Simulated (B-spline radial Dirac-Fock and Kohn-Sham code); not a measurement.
# The M5-N67N67 Auger spectrum of Th⁵⁺

System: the Th⁵⁺ ion in the configuration [Xe] 4f14 5d10 6s2 6p5.

Input file task.json (cfg lists n, l and occupation; rrms is the nuclear radius in fm):

```json
{"items": [{
  "Z": 90,
  "q": 5,
  "cfg": [[1, 0, 2], [2, 0, 2], [2, 1, 6], [3, 0, 2], [3, 1, 6], [3, 2, 10], [4, 0, 2], [4, 1, 6], [4, 2, 10], [4, 3, 14], [5, 0, 2], [5, 1, 6], [5, 2, 10], [6, 0, 2], [6, 1, 5]],
  "A": 232,
  "rrms": 5.7848,
  "do": ["binding", "quiet", "double"]
}]}
```

Command: `python xray_run.py task.json out`

Calculated with a radial B-spline solver, using ΔSCF Dirac-Fock with Breit, self-energy and vacuum polarisation, finite nucleus, configuration average. The two-hole levels come from diagonalising the Coulomb interaction among the jj configurations; intensities are independent-particle Coulomb rates. Kinetic energies are from the vacuum level. Correlation and solid-state effects are left out. Open outer shells are spectators and are not coupled to the holes.

```
kinetic energy (eV)  J  leading jj holes (weight)  leading LS term (weight)
             2529.9  0                N6N6 (0.91)                ¹S0 (0.73)
             2541.5  2                N6N6 (0.90)                ¹D2 (0.49)
             2546.5  4                N6N6 (0.99)                ³H4 (0.64)
             2546.9  1                N6N7 (1.00)                ³P1 (1.00)
             2548.3  6                N6N7 (0.96)                ¹I6 (0.96)
             2550.0  2                N6N7 (0.84)                ³P2 (0.57)
             2551.2  0                N7N7 (0.91)                ³P0 (0.73)
             2554.6  3                N6N7 (1.00)                ³F3 (1.00)
             2555.1  4                N6N7 (0.99)                ³F4 (0.35)
             2556.8  5                N6N7 (1.00)                ³H5 (1.00)
             2559.1  2                N7N7 (0.93)                ¹D2 (0.51)
             2564.0  4                N7N7 (1.00)                ³F4 (0.60)
             2565.5  6                N7N7 (0.96)                ³H6 (0.96)
```

The intensity is shared as follows: 2548.3 eV 43.6 %, 2565.5 eV 21.0 %, 2556.8 eV 9.2 %, 2564.0 eV 9.2 %, 2555.1 eV 6.6 %, 2559.1 eV 3.7 %, 2554.6 eV 2.7 %, 2550.0 eV 1.2 %, 2541.5 eV 1.0 %, 2546.5 eV 0.6 %, 2551.2 eV 0.4 %, 2546.9 eV 0.3 %, 2529.9 eV 0.3 %.

The strongest line, by its leading LS label ¹I6, lies at 2548.3 eV. The mean weight of the leading component is 0.95 in jj and 0.73 in LS coupling, so jj labels describe these levels better.

Run: 57 s of CPU time on 1 thread of Neoverse-V1 (shared host), peak memory 0.63 GiB.
